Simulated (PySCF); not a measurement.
Al(Cl)2(OH)(MeCN) (C2H4AlCl2NO), SMILES CC#N.[OH][Al]([Cl])[Cl] (of its parts, which are bonded in the computed structure), neutral, multiplicity 1.

Geometry: PBE-D3(BJ)/def2-SVP. The values are those of a single conformer.

Computed with TDA-PBE/def2-SVPD (PySCF).

Vertical excitations. Gas-phase values at a fixed geometry.

### Question
List the lowest excited states. (Estimate from the structure and the level; the computed values follow.)

### Answer

| state | energy (eV) | λ (nm) | f | main pairs |
|---|---|---|---|---|
| S1 | 3.97 | 313 | 0.002 | HOMO→LUMO 100 % |
| S2 | 3.99 | 311 | 0.003 | HOMO→LUMO+1 100 % |
| S3 | 4.42 | 281 | 0.000 | HOMO−1→LUMO 100 % |
| S4 | 4.47 | 278 | 0.008 | HOMO−1→LUMO+1 81 %, HOMO−2→LUMO 17 % |
| S5 | 4.53 | 273 | 0.000 | HOMO−2→LUMO+1 99 % |
| S6 | 4.56 | 272 | 0.012 | HOMO−2→LUMO 66 %, HOMO−3→LUMO+1 22 % |
| S7 | 4.61 | 269 | 0.003 | HOMO−3→LUMO 94 % |
| S8 | 4.65 | 267 | 0.023 | HOMO−3→LUMO+1 71 %, HOMO−2→LUMO 12 %, HOMO−4→LUMO 11 % |
| S9 | 4.76 | 261 | 0.023 | HOMO−4→LUMO 87 % |
| S10 | 4.79 | 259 | 0.012 | HOMO−4→LUMO+1 94 % |
| T1 | 3.94 | 315 | 0 | HOMO→LUMO 100 % |
| T2 | 3.95 | 314 | 0 | HOMO→LUMO+1 100 % |
| T3 | 4.38 | 283 | 0 | HOMO−1→LUMO+1 98 % |
| T4 | 4.39 | 282 | 0 | HOMO−1→LUMO 99 % |
Triplets are in the Tamm–Dancoff approximation.
